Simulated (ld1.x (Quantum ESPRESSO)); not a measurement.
Pseudopotential generation for sulfur (S): PAW, LDA (PZ), scalar-relativistic.

- Element: S
- Generator: ld1.x (Quantum ESPRESSO) 7.5
- Type: PAW
- Functional: LDA (PZ)
- Relativity: scalar-relativistic
- Frozen core: [Ne]
- Valence charge: 6
- Reference configuration: 3s2 3p4
- Partial waves: 3s (bound): rcut 1.00, rcutus 1.30 bohr; 3s channel at -0.75 Ry: rcut 1.00, rcutus 1.30 bohr; 3p (bound): rcut 1.65, rcutus 1.90 bohr; 3p channel at 4.5 Ry: rcut 1.65, rcutus 1.90 bohr
- Local potential: all-electron potential smoothed inside 1.25 bohr (lloc = -1)
- Core correction: Bessel-smoothed model core inside 0.90 bohr
- Augmentation charge: PSQ, inside the norm-conserving radii

All-electron outer shells of the reference configuration (LDA (PZ), scalar-relativistic, ld1.x):

```tsv
shell	level (eV)	outermost node (bohr)	outermost maximum (bohr)
2s	-210.79	0.13	0.39
2p	-156.52	–	0.33
3s	-17.28	0.60	1.40
3p	-7.11	0.58	1.59
```

Is the overlap operator S = 1 + Σ q|β⟩⟨β| positive definite (Bessel basis up to 400 Ry)?

No: its lowest eigenvalue is -1.529, in the p channel, so the generalised eigenproblem breaks down once the basis is large enough.

Its largest configuration-test error is -39 meV (3s2 3p1). Test run stopped at test 5 of 9 (negative rho).

The ghost test of this file was not conclusive. Its overlap operator is not positive definite in a basis up to 400 Ry (lowest eigenvalue p -1.53), so the file is unfit for use: the generalised eigenproblem breaks down once the basis is large enough, and its test numbers describe a broken file.

Timing: the calculation behind this took 1.7 s (wall time) on one thread (processor not recorded).
